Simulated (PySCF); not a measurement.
Isomers of C4H2F2O3.

All values: PBE0/pcSseg-1 (PySCF) at GFN2-xTB geometries, gas phase, one conformer each.

Problem. Rank by dipole moment, highest first.
A. `[O:1]=[C:2]1[CH:3]=[CH:4][O:5][C:6]([F:7])([F:8])[O:9]1` with O1–C2–C3–C4 -171°, C3–C4–O5–C6 -14°, C4–O5–C6–F7 157°, O5–C6–O9–C2 -36°
B. `[O:1]=[C:2]([OH:3])[C:4]1=[CH:5][C:6]([F:7])([F:8])[O:9]1` with O1–C2–O3–H 0°, O1–C2–C4–C5 0°
C. `[O:1]=[c:2]1[o:3][cH:4][c:5]([CH:6]([F:7])[F:8])[o:9]1` with C4–C5–C6–F7 58°
D. `[O:1]=[C:2]1[O:3][C:4](=[O:5])[CH:6]1[CH:7]([F:8])[F:9]` with C4–C6–C7–F8 -176°

Solution. A (4.23 D), D (2.87 D), C (2.56 D), B (1.54 D).

Problem. Rank by HOMO–LUMO gap, highest first.
A. `[O:1]=[C:2]([OH:3])[C:4]1=[CH:5][C:6]([F:7])([F:8])[O:9]1` with O1–C2–O3–H 0°, O1–C2–C4–C5 0°
B. `[O:1]=[C:2]1[CH:3]=[CH:4][O:5][C:6]([F:7])([F:8])[O:9]1` with O1–C2–C3–C4 -171°, C3–C4–O5–C6 -14°, C4–O5–C6–F7 157°, O5–C6–O9–C2 -36°
C. `[O:1]=[C:2]1[O:3][C:4](=[O:5])[CH:6]1[CH:7]([F:8])[F:9]` with C4–C6–C7–F8 -176°
D. `[O:1]=[c:2]1[o:3][cH:4][c:5]([CH:6]([F:7])[F:8])[o:9]1` with C4–C5–C6–F7 58°

Solution. C (7.82 eV), D (6.78 eV), B (6.56 eV), A (5.45 eV).

Problem. Rank by the lowest IAO charge on any atom, lowest value first.
A. `[O:1]=[c:2]1[o:3][cH:4][c:5]([CH:6]([F:7])[F:8])[o:9]1` with C4–C5–C6–F7 58°
B. `[O:1]=[C:2]1[CH:3]=[CH:4][O:5][C:6]([F:7])([F:8])[O:9]1` with O1–C2–C3–C4 -171°, C3–C4–O5–C6 -14°, C4–O5–C6–F7 157°, O5–C6–O9–C2 -36°
C. `[O:1]=[C:2]1[O:3][C:4](=[O:5])[CH:6]1[CH:7]([F:8])[F:9]` with C4–C6–C7–F8 -176°
D. `[O:1]=[C:2]([OH:3])[C:4]1=[CH:5][C:6]([F:7])([F:8])[O:9]1` with O1–C2–O3–H 0°, O1–C2–C4–C5 0°

Solution. D (-0.452 e), A (-0.423 e), B (-0.386 e), C (-0.359 e).

All values together:

```csv
SMILES,μ (D),HOMO (eV),LUMO (eV),lowest IAO charge (e),highest IAO charge (e),lowest Hirshfeld charge (e),highest Hirshfeld charge (e)
O=c1occ(C(F)F)o1,2.56,-7.83,-1.04,-0.423 (O),+0.654 (C),-0.260 (O),+0.265 (C)
O=C1OC(=O)C1C(F)F,2.87,-9.03,-1.21,-0.359 (O),+0.544 (C),-0.209 (O),+0.221 (C)
O=C(O)C1=CC(F)(F)O1,1.54,-7.90,-2.45,-0.452 (O),+0.748 (C),-0.254 (O),+0.243 (C)
O=C1C=COC(F)(F)O1,4.23,-8.74,-2.19,-0.386 (O),+0.870 (C),-0.226 (O),+0.303 (C)
```

Conformers: `[O:1]=[c:2]1[o:3][cH:4][c:5]([CH:6]([F:7])[F:8])[o:9]1` with C4–C5–C6–F7 58°; `[O:1]=[C:2]1[O:3][C:4](=[O:5])[CH:6]1[CH:7]([F:8])[F:9]` with C4–C6–C7–F8 -176°; `[O:1]=[C:2]([OH:3])[C:4]1=[CH:5][C:6]([F:7])([F:8])[O:9]1` with O1–C2–O3–H 0°, O1–C2–C4–C5 0°; `[O:1]=[C:2]1[CH:3]=[CH:4][O:5][C:6]([F:7])([F:8])[O:9]1` with O1–C2–C3–C4 -171°, C3–C4–O5–C6 -14°, C4–O5–C6–F7 157°, O5–C6–O9–C2 -36°.

Run times: 4 timed runs behind this (PBE0/pcSseg-1 NMR shielding; inputs of 11 atoms) took 27 to 32 s of wall time each, on one thread (processor not recorded).
